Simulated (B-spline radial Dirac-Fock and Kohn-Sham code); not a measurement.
## How the binding energies of Ac²⁵⁺ add up

System: Ac²⁵⁺ in the configuration 1s2 2s2 2p6 3s2 3p6 3d10 4s2 4p6 4d10 4f14 5s2 5p2; nuclear rms radius 5.6697 fm (A = 227).

Method: Dirac-Fock energy differences between relaxed states, corrected for Breit and QED terms. Computed with a B-spline atomic structure program. No correlation. Energies are counted from the vacuum level.

All terms are in eV, carry their sign (relaxation lowers the binding energy) and add up to the binding energy; ⟨r⟩ is the mean radius of the orbital in the initial state.

```csv
subshell,−ε (Koopmans),relaxation,Gaunt,retardation,QED,binding energy,⟨r⟩ (bohr)
K (1s),108167.2,-87.66,-472.82,45.29,-227.61,107424.4,0.014
L1 (2s),20651.0,-47.70,-56.61,4.34,-36.88,20514.1,0.059
L2 (2p1/2),19887.7,-53.14,-95.73,9.40,-2.32,19745.9,0.048
L3 (2p3/2),16631.8,-47.83,-61.79,14.40,-4.64,16532.0,0.058
M1 (3s),5694.4,-22.38,-11.30,0.88,-8.70,5652.9,0.154
M2 (3p1/2),5349.3,-23.81,-19.09,1.59,-0.80,5307.2,0.145
M3 (3p3/2),4596.0,-21.01,-11.97,2.94,-1.24,4564.8,0.163
M4 (3d3/2),4048.8,-24.33,-8.76,0.89,0.61,4017.3,0.141
M5 (3d5/2),3894.5,-23.38,-6.22,0.96,0.22,3866.1,0.146
N1 (4s),1908.5,-5.66,-2.85,0.25,-2.30,1897.9,0.336
N2 (4p1/2),1752.6,-5.85,-4.70,0.41,-0.17,1742.3,0.335
N3 (4p3/2),1554.8,-4.63,-2.79,0.75,-0.29,1547.8,0.368
N4 (4d3/2),1304.9,-4.89,-1.70,0.18,0.17,1298.7,0.365
N5 (4d5/2),1267.6,-4.52,-1.10,0.20,0.08,1262.2,0.375
N6 (4f5/2),940.8,-5.17,-0.25,-0.02,0.15,935.5,0.363
N7 (4f7/2),931.3,-4.97,0.02,-0.01,0.11,926.5,0.368
O1 (5s),830.1,-0.57,-0.87,0.08,-0.67,828.1,0.666
"O2,3 (5p)",732.6,-0.44,-1.00,0.20,-0.07,731.3,0.736
```

For the deepest level, K (1s), the Breit terms make up -0.398 % of the binding energy, QED -0.212 % and orbital relaxation -0.082 %.

Spin-orbit splittings: 2p 3213.9 eV, 3p 742.4 eV, 3d 151.2 eV, 4p 194.5 eV, 4d 36.44 eV, 4f 9.00 eV.

Going to the tabulated ground configuration of the next ion removes an electron from O2,3 (5p), computed at 731.3 eV. NIST lists 780 ± 40 eV as the ionisation energy of this species (theoretical), +48.67 eV from the computed value. Where a p, d or f shell is open in either ion the computed value averages over both j values and all terms, while the table refers to the lowest levels; that difference holds spin-orbit splitting (largest in heavy or highly charged ions), term energies where several electrons share open shells, and correlation, and it can reach 10 % or more.
